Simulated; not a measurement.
Results of a calculation; reference values are marked as such.
Species: Mt II. Configuration: [Rn] 5f14 6d(up 3.5, down 3.5) 7s(up 1, down 0) (fractional occupations, a model configuration).

Level of theory: scalar-relativistic Kohn-Sham, PBE, spin-polarised, spherical densities, point nucleus (a radial shooting solver on a logarithmic mesh with Libxc functionals).

Energy parts (eV):
total: -1189187.73
kinetic: 1561048.81
electron-nucleus: -3158362.30
Hartree: 425786.44
exchange-correlation: -17660.67

Orbitals (lengths in bohr, moments of r in powers of bohr; r(max) is where P^2 peaks):
orbital  occ.  eigenvalue (eV)    r(max)
1s up       1        -179648.5  0.005604
1s down     1        -179648.5  0.005604
2s up       1        -36094.98   0.03596
2s down     1        -36094.97   0.03596
2p up       3        -27456.53   0.03306
2p down     3        -27456.53   0.03306
3s up       1        -9595.459    0.1038
3s down     1        -9595.451    0.1038
3p up       3        -7285.965    0.1119
3p down     3        -7285.957    0.1119
3d up       5        -5839.003   0.09255
3d down     5        -5838.996   0.09255
4s up       1        -2698.735    0.2302
4s down     1        -2698.724    0.2302
4p up       3        -1952.591    0.2564
4p down     3        -1952.579    0.2564
4d up       5        -1401.526    0.2591
4d down     5        -1401.512    0.2591
4f up       7        -878.0855    0.2189
4f down     7        -878.0727    0.2189
5s up       1        -682.4771    0.4610
5s down     1        -682.4618    0.4610
5p up       3        -437.1677    0.5266
5p down     3        -437.1493    0.5266
5d up       5        -239.5639    0.5808
5d down     5        -239.5365    0.5808
5f up       7         -58.3857    0.6542
5f down     7         -58.3485    0.6541
6s up       1        -121.6130    0.9279
6s down     1        -121.5749    0.9280
6p up       3         -59.0996     1.134
6p down     3         -58.9932     1.134
6d up     3.5         -14.2782     1.534
6d down   3.5         -13.8149     1.523
7s up       1         -16.1592     2.220
7s down     0         -15.4399     2.212

The highest occupied level is 6d down at -13.815 eV. The configuration is held as typed, so some empty levels lie below it. Summed over all electrons, <r^2> = 69.67 bohr^2, which gives a Langevin (diamagnetic) susceptibility term of -55.2 x 10^-6 cm^3/mol.

Cost: the run behind this took 0.45 s of wall time on one thread (processor not recorded).
